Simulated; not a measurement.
Isolated molecules relaxed with PBE0-D4/def2-TZVP; ΔE leaves out vibrations. CCSD(T)/CBS is the MP2 limit (def2-TZVPP, def2-QZVPP) plus CCSD(T) − MP2 in def2-TZVPP, frozen cores. This one scheme is used for every species. Functionals use def2-TZVPP. HSE06 is defined as in plane-wave codes. For Br, Ga outer-core shells are correlated without core-valence functions, which leaves a few kJ/mol of doubt a bond. Scalar relativity is left out up to krypton.

`N#[C][GaH][Cl]` + HBr → `[Cl][GaH][Br]` + `C#N`  (ligand exchange at a Ga–C bond)

`N#[C][GaH][Cl]`:

Cartesian coordinates in Å:
```
N -2.000 1.381 0.110
C -1.028 0.762 0.067
Ga 0.629 -0.233 0.007
Cl 0.378 -2.293 -0.439
H 2.020 0.384 0.255
```

HBr:

```xyz
2

Br   -0.536    0.361    0.295
H     0.536   -0.361   -0.295
```

`[Cl][GaH][Br]`:

Z-matrix (Å, degrees):
```
Ga
Cl 1 2.130
Br 1 2.272 2 115.6
H 1 1.547 2 121.7 3 -180.0
```

`C#N`:

Z-matrix (Å, degrees):
```
C
N 1 1.146
H 1 1.069 2 180.0
```

Task: Is it downhill or uphill in electronic energy at CCSD(T)/CBS, and by how much? (Estimate.)

Result: Computed: Downhill: ΔE = -21.6 kcal/mol.

Task: What do these levels give: revPBE, HSE06, RPA@PBE/def2-TZVPP, MP2/def2-TZVPP, CCSD(T)/def2-TZVPP, HF/def2-QZVPP? (Estimate.)

Result: the program gave: revPBE -21.5, HSE06 -22.3, RPA@PBE/def2-TZVPP -18.8, MP2/def2-TZVPP -21.0, CCSD(T)/def2-TZVPP -20.3, HF/def2-QZVPP -23.2 kcal/mol.

Largest T1 diagnostic among the species: 0.014.

From BLYP to BHLYP (50 % exact exchange), in def2-TZVPP and without D4, ΔE moves by −1.3 kcal/mol. Leaving LDA and LC-ωPBE aside and taking each functional with its dispersion term where it has one, the values, not all of them listed here, spread over 1.8 kcal/mol, from BHLYP-D4 to revPBE-D4.

Wall times of runs on species here (2 to 5 atoms): revPBE-D4/def2-TZVPP single point (4 runs), 0.25 to 2.6 s each on 2 threads; PBE0-D4/def2-TZVPP single point (4 runs), 0.3 to 3.5 s each on 2 threads; CCSD(T)/def2-QZVPP single point (3 runs), 3.6 to 6.5 s each on 2 threads, plus one NVIDIA H100 GPU for one of the runs; PBE0-D4/def2-TZVP vibrational analysis (4 runs), 3.5 to 82 s each on 2 threads. The processor was AMD EPYC 7R13 (where recorded). Some hosts and some GPUs were shared with other jobs. The program was a development build.
